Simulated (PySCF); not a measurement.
In(Me)(OH)2(PH3) (CH₈InO₂P), SMILES P.[CH3][In]([OH])[OH] (of its parts, which are bonded in the computed structure), neutral, multiplicity 1.

Geometry optimised at r2SCAN-D4/def2-SVP. The def2 effective core potentials stand for the cores of In; spin–orbit coupling is left out. Other conformers were not sampled.

Calculation: PySCF with PBE/def2-TZVP.

Computed frontier levels, gap, dipole moment and polarisability:
```yaml
highest_occupied_level: -5.97 eV
lowest_empty_level: -1.45 eV
orbital_gap: 4.52 eV
dipole_moment: 2.64 D
quadrupole, principal values (traceless, Buckingham form, about the centre of nuclear charge): -7.97, -1.72, 9.69 D·Å
mean_static_polarisability: 89.9 bohr³ (13.33 Å³)
polarisability_principal_values: 76.9, 89.5, 103.5 bohr³
```
